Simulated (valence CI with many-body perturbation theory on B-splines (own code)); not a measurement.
Hs⁹³⁺ in brief

Computed by relativistic CI+MBPT: five valence electrons over a frozen Dirac-Fock core [Ne], a basis of 9 s, 9 p, 8 d, 6 f, 3 g, 1 h functions for each j, with the one-electron correlation potential Σ1 (screened to all orders), the two-electron term Σ2, the three-electron term Σ3, Breit, model QED; selected single and double excitations, second order for the rest, scaled by the run's own slope (own B-spline code, finite nucleus).

The last digits are not significant, and no measured levels were compared; by estimate large intervals hold to a few tenths of a per cent, small ones and those within an open d or f shell to about a per cent. Among the levels kept, up to 1300 cm⁻¹ of a level comes from second order outside the variational space, and about a tenth of that is noise between levels of different J, which matters for small intervals.

Levels are named by their leading jj configuration (3d3/2^4 stands for four electrons in 3d with j = 3/2), which in mixed levels can hold well under half, so a name can repeat and another be missing.

Rates and lifetimes use the calculated energies. Strong lines usually hold to 10 to 20 %, long lifetimes can be off by a factor of two.

Task: What is the ground level?

Result: (3s^2 3p1/2^2 3p3/2) J=3/2, composition 50 % 3s2 3p3 2P° + 28 % 3s2 3p3 2D° + 23 % 3s2 3p3 4S°, g = 1.307.

Task: What are the static dipole polarisabilities of the lowest levels?

Result: (3s^2 3p1/2^2 3p3/2) J=3/2 0.000325 (tensor 1.7e-05) bohr³, of which the core gives 7.42e-06.

Task: Where does the other parity begin?

Result: At (3s^2 3p1/2^2 3d3/2) J=3/2, 377.1 eV.

Task: Among levels below 3417.1 eV, which E1 lines absorb most strongly from the ground level?

Result: to (3s^2 3p1/2 3p3/2 3d3/2) J=3/2 at 0.4304 nm, f = 0.761; to (3s^2 3p1/2 3p3/2 3d3/2) J=5/2 at 0.4356 nm, f = 0.514; to (3s^2 3p1/2 3p3/2 3d3/2) J=1/2 at 0.4317 nm, f = 0.254.

Task: What is the ionisation energy?

Result: 14819 eV; NIST lists 14800 ± 400 eV (theoretical).

The run behind this took 35 s on one thread of Arm Neoverse V1. The host was shared with other jobs, which can slow a run.
